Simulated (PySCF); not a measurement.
Planning a shielding job on `[CH]([Al]([Br])[C](C)(C)C)=C`.

Method: GIAO PBE0/pcSseg-1 NMR shielding, non-relativistic, gas phase (PySCF 2.14.0, density-fitted response routines). Geometry: GFN2-xTB. Work: shieldings, charges and field gradients, density fitting. A driver script takes a list of jobs; this job's settings line and coordinates (Å) are shown.

Command:
```bash
OMP_NUM_THREADS=1 python probes_run.py task.json out
```

Input:
```
{"job": {"kind": "nmr", "xc": "PBE0", "basis": "pcSseg-1"}, "charge": 0, "multiplicity": 1}
C      3.726914    -0.057816    -0.435634
C      2.442090    -0.014472    -0.792188
Al     1.027988    -0.101432     0.589564
Br     1.689466    -0.364478     2.742754
C     -0.956679     0.008151     0.163337
C     -1.462399    -1.306107    -0.456516
C     -1.775412     0.311542     1.428083
C     -1.158112     1.131962    -0.865774
H      4.025449    -0.131022     0.603281
H      4.543836    -0.022495    -1.145055
H      2.222987     0.059122    -1.858274
H     -2.512229    -1.219670    -0.742558
H     -1.369070    -2.131993     0.249980
H     -0.886666    -1.555487    -1.349081
H     -1.462321     1.257501     1.875430
H     -2.839528     0.380273     1.196079
H     -1.642081    -0.474756     2.174232
H     -0.881280     2.099804    -0.445009
H     -0.538866     0.958047    -1.747083
H     -2.199234     1.184002    -1.188601
```

Hardware: one thread of an Arm Neoverse V1, no GPU, shared host with 32 logical CPUs at a one-minute load of 28. PySCF's memory limit was set to 1040 MB.

Task: How large is the basis?

Result: 227 functions for 96 electrons, with 1271 fitting functions; the fitted three-index integrals, 1271 × 227 × 228/2 numbers of 8 bytes, come to 250 MiB.

Task: Which is nearest to the wall time?
A. 7.6 s
B. 61 s
C. 1.0 s

Result: B. The run took 61 s. The SCF took 12 cycles.

Task: Estimate the peak memory.

Result: About 1.1 GiB. Peak memory is the resident size of the whole Python process, interpreter and libraries included.

The SCF part of the output:
```
coarse grid: 74432 points
cycle   1  E = -3051.3973187765  dE = -7.117e-01  |g| = 8.373e-01  |ddm| = 3.929e+00
cycle   2  E = -3051.3797289376  dE =  1.759e-02  |g| = 6.628e-01  |ddm| = 1.030e+00
cycle   3  E = -3051.4721260450  dE = -9.240e-02  |g| = 1.746e-01  |ddm| = 7.148e-01
cycle   4  E = -3051.4796586010  dE = -7.533e-03  |g| = 4.403e-02  |ddm| = 1.938e-01
cycle   5  E = -3051.4801007146  dE = -4.421e-04  |g| = 1.511e-02  |ddm| = 5.326e-02
cycle   6  E = -3051.4801530608  dE = -5.235e-05  |g| = 3.408e-03  |ddm| = 1.378e-02
cycle   7  E = -3051.4801556868  dE = -2.626e-06  |g| = 1.238e-03  |ddm| = 3.475e-03
final grid: 156680 points
cycle   8  E = -3051.4801598521  dE =  5.600e-07  |g| = 2.028e-03  |ddm| = 3.689e-03
cycle   9  E = -3051.4801576683  dE =  2.184e-06  |g| = 3.515e-03  |ddm| = 4.195e-03
cycle  10  E = -3051.4801609186  dE = -3.250e-06  |g| = 1.965e-04  |ddm| = 2.685e-03
cycle  11  E = -3051.4801609278  dE = -9.174e-09  |g| = 2.287e-05  |ddm| = 1.893e-04
cycle  12  E = -3051.4801609279  dE = -1.173e-10  |g| = 7.347e-06  |ddm| = 2.920e-05
converged SCF energy = -3051.4801609279
```

On the final grid dE counts from the start density on that grid.

The host was shared with other jobs, so the times are rough.
